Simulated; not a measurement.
Computed with an electronic-structure code on PBE0-D4/def2-TZVP structures; ΔE is electronic, products minus reactants. CBS: MP2 limit from def2 TZ/QZ plus the TZ coupled-cluster correction, frozen cores. This one scheme is used for every species. One conformer a species, not always the lowest.

`C[SiH2]CC=S` + H–F → `C[SiH2]CF` + `C=S`  (substitution at a C–C bond)

| level | ΔE (kJ/mol) |
| --- | --- |
| MP2/def2-SVP | 105.8 |
| HF/def2-QZVPP | 75.0 |

(1) What does CCSD(T)/CBS give? (An estimate is asked.)

(2) What do rigid-rotor, harmonic-oscillator terms from PBE0-D4/def2-TZVP frequencies (298.15 K, 1 bar) make of the CCSD(T)/CBS value? (Estimate.)

Largest T1 diagnostic among the species: 0.016.

Results:

(1) The calculation gave: +106.1 kJ/mol. The listed levels differ from it by -0.3, -31.1 kJ/mol.

(2) The calculation gave: ΔZPE = +0.7 kJ/mol, ΔH = +105.1 kJ/mol, ΔS = 21 J/(mol·K), ΔG = +98.9 kJ/mol. Modes under 50 cm⁻¹ make the entropy rough.

At CCSD(T), def2-SVP lies −17.7 kJ/mol from the extrapolated value and def2-TZVPP −4.8 kJ/mol. In def2-TZVPP, CCSD(T) changes the Hartree–Fock value by +26.6 kJ/mol (the triples alone add +4.5 kJ/mol) and MP2 changes it by +45.0 kJ/mol.

CCSD(T)/CBS has its own doubt, a few kJ/mol and more with outer-core shells, so smaller differences from it don't rank the levels.

Wall-clock times of runs on species here (2 to 13 atoms): PBE0-D4/def2-TZVPP single point (4 runs), 0.15 to 3.8 s each; PBE0-D4/def2-TZVP vibrational analysis (4 runs), 1.2 s to 3.1 min each. They ran on 2 to 4 threads of Arm Neoverse V1 or Arm Neoverse V2 (where recorded). Some hosts were shared with other jobs. The program was a development build.
